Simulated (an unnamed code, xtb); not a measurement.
## Loss of H2: C2H9NSi → C2H7NSi + H2

Species: C2H9NSi `CC[SiH2]N`, singlet; C2H7NSi `CC[Si]N`, singlet; H2 (hydrogen), singlet. 

Shapes, held fixed at every level: PBE0-D4/def2-TZVP. Flexible molecules stand in one conformer, not always the lowest. Programs: unnamed code, xtb 6.7.1. The zero-point and thermal change to 298 K, harmonic and unscaled (PBE0-D4/def2-TZVP), is -11.3 kJ/mol.

```
                level                   kind  ΔH(298 K) (kJ/mol)  less CCSD(T)/CBS estimate core time (sum over the molecules)
             GFN0-xTB         semi-empirical              +213.9                      +50.8                                  –
        HF/def2-TZVPP           Hartree–Fock              +184.9                      +21.8                                  –
     SPW92/def2-TZVPP                    LDA              +171.4                       +8.3                              8.4 s
   PBE0-D4/def2-TZVPP          global hybrid              +170.2                       +7.1                               17 s
r2SCAN0-D4/def2-TZVPP          global hybrid              +180.9                      +17.8                               30 s
         MP2/def2-SVP    perturbation theory              +165.0                       +1.9                                  –
   CCSD(T)/def2-TZVPP  coupled cluster or CI              +161.2                       -1.9                              9 min
 CCSD(T)/CBS estimate  coupled cluster or CI              +163.1                        0.0                             12 min
```

The highest level, CCSD(T)/CBS estimate, gives ΔH(298 K) = +163.1 kJ/mol; the levels span +161.2 to +213.9. The column of differences is taken from that level and isn't an error. No measured value is set beside it here. The CBS estimate extrapolates MP2 from def2-TZVPP and def2-QZVPP and adds CCSD(T) − MP2 in the triple-zeta set, cores frozen; for H2 it overshoots the exact energy by about 1 mEh. Core time is wall time times threads, on shared x86 and Arm servers, and rough.

Cost: PBE0-D4/def2-TZVP vibrational analysis in the unnamed code (3 runs, 2 to 13 atoms), 0.15 s to 4.2 min each on 2 to 4 threads. Each time covers all that its run computed. Some hosts were shared, so the times are rough. The unnamed code was a development build.
